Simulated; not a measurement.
Q: Pu XLVII, 48 electrons, occupied as [Kr] 4d10 4f2. All-electron calculation, scalar-relativistic Kohn-Sham, exchange-only LDA, spin-polarised, spherical densities, point nucleus; open shells are filled with parallel spins first (spin-orbit coupling, left out, can overturn this in heavy ions). Program: a radial shooting solver on a logarithmic mesh with Libxc functionals. Some entries of the table are withheld. Estimate them.

| orbital | occ. | eigenvalue (eV) | <1/r> (bohr^-1) | <r^2> (bohr^2) |
|---|---|---|---|---|
| 1s down | 1 | -124397.4 | 128.0 | 0.0002458 |
| 1s up | 1 | -124397.4 | 128.0 | 0.0002458 |
| 2s up | 1 | -25135.92 | 30.15 | 0.003664 |
| 2s down | 1 | -25135.69 | 30.15 | 0.003663 |
| 2p up | 3 | -21076.12 | 24.82 | 0.003318 |
| 2p down | 3 | -21075.91 | 24.82 | 0.003318 |
| 3s up | 1 | -7913.102 | 11.15 | 0.02323 |
| 3s down | 1 | -7909.231 | 11.15 | 0.02322 |
| 3p up | 3 | -6788.404 | 9.664 | 0.02502 |
| 3p down | 3 | -6784.313 | 9.668 | 0.02500 |
| 3d up | 5 | -5859.918 | 8.938 | 0.02077 |
| 3d down | 5 | -5856.682 | 8.942 | 0.02075 |
| 4s up | 1 | -3375.148 | (1) | 0.09704 |
| 4s down | 1 | -3369.921 | (2) | 0.09712 |
| 4p up | 3 | -2979.104 | 4.599 | 0.1097 |
| 4p down | 3 | -2974.272 | 4.595 | 0.1098 |
| 4d up | 5 | -2615.184 | 4.250 | (3) |
| 4d down | 5 | -2610.364 | 4.245 | (4) |
| 4f up | 2 | (5) | 3.983 | 0.09500 |
| 4f down | 0 | (6) | 3.980 | 0.09520 |

A: 
(1) 4s up <1/r> (bohr^-1): 5.173
(2) 4s down <1/r> (bohr^-1): 5.169
(3) 4d up <r^2> (bohr^2): 0.1117
(4) 4d down <r^2> (bohr^2): 0.1118
(5) 4f up eigenvalue (eV): -2274.379
(6) 4f down eigenvalue (eV): -2268.638

Timing: the calculation behind this needed 0.21 s (wall time) on one thread (processor not recorded).
